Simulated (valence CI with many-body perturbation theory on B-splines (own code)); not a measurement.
Sensitivity of CI+MBPT for Ts CXIII

Computed by configuration interaction combined with many-body perturbation theory (CI+MBPT): three valence electrons over a frozen Dirac-Fock core [He], a basis of 6 s, 6 p, 5 d, 3 f, 1 g functions for each j, with the one-electron correlation potential Σ1, the two-electron term Σ2, the three-electron term Σ3, Breit, model QED; selected CI, second order for the rest, scaled by the run's own slope (own B-spline code, finite nucleus).

The last digits are not significant, and no measured levels were compared; by estimate large intervals hold to a few tenths of a per cent, small ones and those within an open d or f shell to about a per cent. The start configuration was taken from a lighter ion of the sequence.

The reference run has the lowest level (2s^2 2p1/2) J=1/2 and an ionisation energy of 60758.3 eV. Its largest variational space holds 3094 state functions.

Levels are named by their leading jj configuration (3d3/2^4 stands for four electrons in 3d with j = 3/2), which in mixed levels can hold well under half, so a name can repeat and another be missing. Letters in brackets count levels of one name in rising energy.

Changed runs:
A. lowest core n in screening and Σ2 1 → 3
B. shift of the energy in Σ1 (hartree) 0 → 146.944
C. Breit term on → off
D. correlating orbitals by l 3 3 3 2 1 → 0 0 0 0 0 (bad on purpose)

Excitation energies of the reference run in eV, and shifts in cm⁻¹:

| Level | Reference | B | C | D |
| --- | --- | --- | --- | --- |
| (2s 2p1/2^2) J=1/2 | 426 | -90 | -1104910 | +8330 |
| (2s^2 2p3/2) J=3/2 | 14768 | +134 | +1307328 | -24380 |
| (2s 2p1/2 2p3/2) J=3/2 [a] | 14976 | +47 | +440816 | -27075 |
| (2s 2p1/2 2p3/2) J=5/2 | 15004 | +46 | +904963 | -28250 |
| (2s 2p1/2 2p3/2) J=3/2 [b] | 15173 | +47 | +605401 | -20836 |
| (2s 2p1/2 2p3/2) J=1/2 | 15182 | +47 | +450371 | -22482 |
| (2p1/2^2 2p3/2) J=3/2 | 15600 | -40 | -542709 | -11852 |
| (2s 2p3/2^2) J=5/2 | 29798 | +186 | +2022906 | -41493 |
| (2s 2p3/2^2) J=1/2 | 30021 | +186 | +1612338 | -33624 |
| (2s 2p3/2^2) J=3/2 | 30026 | +186 | +1796552 | -34010 |
| (2p1/2 2p3/2^2) J=3/2 | 30250 | +94 | +958658 | -38171 |
| (2p1/2 2p3/2^2) J=5/2 | 30256 | +94 | +1299404 | -35878 |
| Ionisation energy (eV) | 60758.3 | +0.02 | +199.4 | -5.0 |

Run A: It gave no result: the setting left no core shell for the response of the core. The program said: "need at least one array to concatenate".

Run times: 5 timed runs behind this (1 unconverged or failed) lasted 1.6 to 4.6 s of wall time each (median 4 s), on one thread of Intel Xeon Platinum 8488C (Sapphire Rapids). The hosts were shared with other jobs.
